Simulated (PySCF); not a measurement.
An unknown is described by computed data only.

Formula: C4H5F2N.

- UV, first state: lowest singlet excitation: 4.79 eV (259 nm, f = 0.003) [TDDFT wB97X-D/def2-SVPD]
- Couplings: largest of the computed one-bond spin–spin couplings (means over like bonds): 19F–13C -303.7 (×2), 13C–1H +197.4, 13C–1H +170.8, 13C–1H +164.6, 13C–1H +162.8, 13C–13C +74.6, 13C–13C +68.6, 13C–13C +54.5 Hz [B3LYP/pcJ-1, spin–dipole term left out for some pairs]
- UV, strongest line: among the 8 lowest singlet transitions: S2 at 6.26 eV (198 nm, f = 0.486) [TDDFT wB97X-D/def2-SVPD]
- Rotational structure: rotational constants A, B, C: 3.128, 2.627, 1.910 GHz [GFN2-xTB]
- Dipole: 2.38 D [wB97X-D/def2-SVPD]
- 13C NMR: chemical shifts (computed TMS as zero) by class: 174.1 (1 C), 137.8 (1 C), 137.7 (1 C), 124.9 (1 C) ppm [GIAO PBE0/pcSseg-1]

Electronic properties: PySCF, gas phase, density fitting. Levels stand in brackets. Isolated species at its GFN2-xTB geometry (one conformer only). NMR values are class means; diastereotopic atoms form classes of their own.

Task: What is the compound? Reason from the data.

Result: Numbering: `[H]/[N:4]=[C:3](\[CH:2]=[CH2:1])[CH:5]([F:6])[F:7]`. Its formula, C4H5F2N, gives 2 degrees of unsaturation: 0 rings and 2 π bonds in the structure found. 4 carbons fall into 4 classes; from least to most shielded: imine carbon [C3] (174.1 ppm), terminal =CH2 carbon [C1] (137.8 ppm), alkene CH carbon [C2] (137.7 ppm), CHF2 carbon [C5] (124.9 ppm). The couplings run between: -303.7 Hz, fluorine of a CF2 group [F6] and CHF2 carbon [C5] (with 1 like pair); +197.4 Hz, CHF2 carbon [C5] and its hydrogen; +170.8 Hz, terminal =CH2 carbon [C1] and its hydrogen; +164.6 Hz, terminal =CH2 carbon [C1] and its hydrogen; +162.8 Hz, alkene CH carbon [C2] and its hydrogen; +74.6 Hz, terminal =CH2 carbon [C1] and alkene CH carbon [C2]; +68.6 Hz, imine carbon [C3] and CHF2 carbon [C5]; +54.5 Hz, alkene CH carbon [C2] and imine carbon [C3]. The optimised geometry has point group Cs and is an asymmetric top. Structure: `[H]/N=C(\C=C)C(F)F`. Computed isomers that give other values at the same levels: `[H]/N=C\C=C/C(F)F` (rotational constant A: 6.911 GHz; this holds for the one conformer computed); `[H]/N=C1\CCC1(F)F` (13C chemical shifts (computed TMS as zero) by class: 182.1 (1 C), 129.3 (1 C), 33.1 (1 C), 31.4 (1 C) ppm); `CCC(F)(F)C#N` (rotational constant A: 2.962 GHz; this holds for the one conformer computed). The assignments are read from this structure; whether some other isomer fits the data as well wasn't checked.

Shape of the structure used: `[H]/[N:4]=[C:3](\[CH:2]=[CH2:1])[CH:5]([F:6])[F:7]`: C1–C2–C3–N4 180°, C2–C3–C5–F6 -59°.

Timing: 6 timed runs behind this (inputs of 12 atoms) took 13 to 44 s of wall time each (median 27 s), on one thread of Arm Neoverse V1 (where recorded). Of these: PBE0/pcSseg-1 NMR shielding (2 runs), 13 to 18 s each; TDDFT wB97X-D/def2-SVPD, 35 s; B3LYP/pcJ-1 indirect spin-spin coupling, 44 s. This isn't a like-for-like benchmark. Some hosts were shared, so the times are rough.
